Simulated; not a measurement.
Several starts with the same atoms were relaxed. Si(OEt)4, drawn as CCO[Si](OCC)(OCC)OCC. Multiplicity 1 throughout.

Each start was first relaxed at a cheaper level, as named. Atoms are numbered as in the pre-relaxed start A:

```xyz
33

C      0.4024     3.1661    -1.4107
C     -0.8779     2.4501    -1.0080
O     -0.7385     1.0496    -1.0922
Si    -0.0613     0.0435    -0.0096
O     -0.7984    -0.0191     1.4358
C     -2.0712    -0.5473     1.7338
C     -2.2792    -0.5332     3.2405
O     -0.1620    -1.4560    -0.6254
C      0.2994    -1.9300    -1.8691
C     -0.6404    -1.5492    -3.0028
O      1.4384     0.5991     0.2875
C      2.3342     0.1694     1.2877
C      2.8518    -1.2383     1.0328
H      0.2724     4.2415    -1.3228
H      0.6603     2.9190    -2.4371
H      1.2097     2.8396    -0.7623
H     -1.6969     2.7145    -1.6864
H     -1.1584     2.7326     0.0123
H     -2.8373     0.0582     1.2351
H     -2.1366    -1.5681     1.3447
H     -1.5182    -1.1388     3.7253
H     -3.2607    -0.9315     3.4830
H     -2.2031     0.4835     3.6171
H      0.3647    -3.0197    -1.7731
H      1.3010    -1.5319    -2.0650
H     -0.2504    -1.9138    -3.9495
H     -0.7359    -0.4684    -3.0359
H     -1.6238    -1.9783    -2.8306
H      1.8315     0.2113     2.2588
H      3.1609     0.8882     1.2805
H      3.3492    -1.2847     0.0672
H      3.5558    -1.5223     1.8105
H      2.0184    -1.9352     1.0276
```
Charge 0, spin multiplicity 1.

The numbers are results of PBE/def2-SVP, restricted, not measurements.

```csv
,start,first stationary point,final structure,"point group; torsions C1-C2-O3-Si4, C2-O3-Si4-O5 (°)",ΔE (kcal/mol)
A,"torsions set: C1-C2-O3-Si4 = 60 deg, C2-O3-Si4-O5 = 60 deg; pre-relaxed with GFN2-xTB",very flat minimum,same bonds,"C1; 93, 74",0.0
B,reference geometry (rough xTB geometry); pre-relaxed with GFN2-xTB,very flat minimum,same bonds,"S4; 163, -167",0.3
C,"torsions set: C1-C2-O3-Si4 = 180 deg, C2-O3-Si4-O5 = -60 deg; pre-relaxed with GFN2-xTB",very flat minimum,same bonds,"C1; -83, -169",0.0
```

ΔE is the electronic energy of the final structure above the lowest one found. Bonds are judged by distance (1.2 times the sum of covalent radii, 1.32 for bridging hydrogen, 1.5 where pieces are held stiffly; atoms across a flat four-ring of two O, N, S or halogen bridges, and doubly bridged s-block atoms, are not joined). A few starts can't show that the lowest structure is among them.
